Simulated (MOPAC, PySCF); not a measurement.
CH8N2Si, SMILES `CN[SiH2]N`, neutral singlet in the gas phase. 

Cartesian coordinates (Å):
SMILES: CN[SiH2]N
```xyz
12

C     -1.7353    -0.4990    -0.7198
N     -0.5300    -0.5531     0.0908
Si     0.6059     0.7162     0.2812
N      2.1255     0.0249     0.6752
H     -2.6276    -0.2088    -0.1526
H     -1.6019     0.2337    -1.5172
H     -1.9353    -1.4643    -1.1929
H     -0.5427    -1.2782     0.7921
H      0.5103     1.4699    -0.9979
H      0.3706     1.6823     1.3900
H      2.5957    -0.6230     0.0640
H      2.7647     0.4995     1.2911
```
Charge 0, spin multiplicity 1.

All levels are single points at this geometry (B3LYP-D3(BJ)/def2-TZVP); Pople sets use spherical d functions. Orbital energies aren't observables, and empty levels follow the basis.

AM1 in MOPAC gives gap (eV) = 11.13.

Problem. Estimate the gap (eV) from each of these levels: B3LYP-D3(BJ)/def2-TZVP in PySCF; B3LYP/3-21G in PySCF; B3LYP/6-311+G** in PySCF; BP86/6-31G* in PySCF; M06-2X/6-31G* in PySCF; PBE/6-31G* in PySCF; HF/6-31G* in PySCF; PM6 in MOPAC.

Solution. 
| level | gap (eV) |
|---|---|
| B3LYP-D3(BJ)/def2-TZVP in PySCF | 7.01 |
| B3LYP/3-21G in PySCF | 7.74 |
| B3LYP/6-311+G** in PySCF | 6.34 |
| BP86/6-31G* in PySCF | 5.83 |
| M06-2X/6-31G* in PySCF | 10.11 |
| PBE/6-31G* in PySCF | 5.72 |
| HF/6-31G* in PySCF | 14.68 |
| PM6 in MOPAC | 9.96 |
